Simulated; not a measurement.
Species: Ir XLIX. Configuration: [Ar] 3d10 4s1.

All-electron calculation, scalar-relativistic Kohn-Sham, BLYP, spin-unpolarised, spherical densities, point nucleus. Program: a radial shooting solver on a logarithmic mesh with Libxc functionals.

Energy parts (eV):
part                       energy
total                  -439849.03
kinetic                 493597.52
electron-nucleus      -1007258.45
Hartree                  80665.80
exchange-correlation     -6853.89

Orbitals (lengths in bohr, moments of r in powers of bohr; r(90%) holds 90 % of the orbital's charge):
| orbital | occ. | eigenvalue (eV) | r(90%) |
|---|---|---|---|
| 1s | 2 | -78691.60 | 0.0318 |
| 2s | 2 | -15815.89 | 0.114 |
| 2p | 6 | -14073.14 | 0.108 |
| 3s | 2 | -5483.412 | 0.273 |
| 3p | 6 | -4970.563 | 0.278 |
| 3d | 10 | -4429.705 | 0.259 |
| 4s | 1 | -2703.834 | 0.520 |
| 4p | 0 | -2507.734 | 0.538 |
| 5s | 0 | -1622.744 | 0.856 |

The highest occupied level is 4s at -2703.8 eV. Summed over all electrons, <r^2> = 0.8479 bohr^2, which gives a Langevin (diamagnetic) susceptibility term of -0.672 x 10^-6 cm^3/mol. For comparison, the ionisation energy in NIST's Atomic Spectra Database is 2720 eV (semi-empirical). In exact Kohn-Sham theory the highest level is minus the ionisation energy, but local and semilocal functionals leave it too shallow, through self-interaction and a potential that decays too fast; potentials with the right tail come closer. The density falls to 0.001 e/bohr^3 at r = 0.84 bohr.

Beside tabulated values, note that spin-unpolarised runs miss the spin-polarisation part of the exchange energy of open shells.

Timing: the calculation behind this took 0.1 s on one thread (processor not recorded).
